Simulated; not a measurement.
Input:

Input:
```yaml
crystal:
  periodic: [false, false, false]
  atoms:
    - {symbol: B, position_ang: [-1.14843013, -0.20711146, -0.57074051]}
    - {symbol: H, position_ang: [-2.11309867, -0.00850657, 0.29779315]}
    - {symbol: H, position_ang: [-1.98906154, 0.74003706, -0.22342433]}
    - {symbol: H, position_ang: [-1.35046174, -0.84431374, -1.53393370]}
    - {symbol: O, position_ang: [1.23993208, 0.13546234, 0.48961728]}
    - {symbol: C, position_ang: [0.21255265, 0.01077363, 0.06605486]}
basis:
  gaussian:
    orbitals: def2-TZVPD
hamiltonian:
  xc: {name: SVWN5}
total_charge: 1
magnetization: {spin_polarized: true, initial_magnetization: 1}
output: {forces: true}
```

Q: What final total energy does it print?

A: -138.43902 Eh (SVWN5/def2-TZVPD). The basis has 141 functions.
